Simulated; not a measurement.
Spin polarisation of the 5f7 shell in neutral curium. Start: [Rn] 5f(up 3.5, down 3.5) 6d(up 0.5, down 0.5) 7s2; electrons of 5f are moved from spin down to spin up, other shells keep equal spins. Method: scalar-relativistic Kohn-Sham, LDA (Slater exchange, Perdew-Wang correlation), spin-polarised, spherical densities, finite nucleus; Fermi nuclear charge, rms radius of each element as measured or else 0.836 A^(1/3) + 0.57 fm; computed with a radial shooting solver on a logarithmic mesh with Libxc functionals.

| moment (Bohr magnetons) | E - E(0) (eV) | e(5f up) (eV) | e(5f down) (eV) | 6d down minus up (eV) | 7s down minus up (eV) | 6p down minus up (eV) |
|---|---|---|---|---|---|---|
| 0 | 0.000 | -6.946 | -6.946 | 0.000 | 0.000 | 0.000 |
| 1 | -0.133 | -7.202 | -6.672 | 0.113 | 0.052 | 0.371 |
| 2 | -0.530 | -7.442 | -6.381 | 0.226 | 0.104 | 0.742 |
| 3 | -1.193 | -7.663 | -6.072 | 0.340 | 0.156 | 1.114 |
| 4 | -2.122 | -7.867 | -5.745 | 0.454 | 0.209 | 1.489 |
| 5 | -3.317 | -8.053 | -5.398 | 0.569 | 0.264 | 1.866 |
| 6 | -4.778 | -8.218 | -5.031 | 0.685 | 0.319 | 2.247 |
| 7 | -6.505 | -8.363 | -4.643 | 0.802 | 0.376 | 2.632 |

At moment 7 the spin-polarisation energy is -6.505 eV and the 5f exchange splitting 3.720 eV, that is 0.531 eV per Bohr magneton; E = -I m^2/4 would give I = 0.531 eV.

Time and hardware: 8 timed runs behind this took 0.23 to 0.27 s of wall time each (median 0.26 s), on one thread (processor not recorded).
